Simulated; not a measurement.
Question: These are the eigenvalues of the occupied orbitals of an atom or ion with whole-number occupations (hartree). All-electron calculation, scalar-relativistic Kohn-Sham, BLYP, spin-unpolarised, spherical densities, finite nucleus; Fermi nuclear charge, rms radius of each element as measured or else 0.836 A^(1/3) + 0.57 fm. Program: a radial shooting solver on a logarithmic mesh with Libxc functionals.

orbital  eigenvalue
1s        -4324.912
2s        -861.1309
2p        -726.8770
3s        -264.7527
3p        -227.3393
3d        -195.0859
4s        -109.4729
4p        -96.43391
4d        -83.82294
4f        -71.54734

Which element is it, and in what charge state? The configuration may be excited.

Answer: Z = 92, uranium, charge +42: U42+ in [Kr] 4d10 4f4. The list shows which subshells hold electrons but not how many an open one holds; the 1s level, -4324.9 hartree, gives Z - s = 93.0 by -(Z - s)^2/2, which with screening and relativity narrows Z to a few neighbours, and the depths of the outer levels then fix element, charge and occupations together.

Time and hardware: the run behind this took 0.15 s on one thread (processor not recorded).
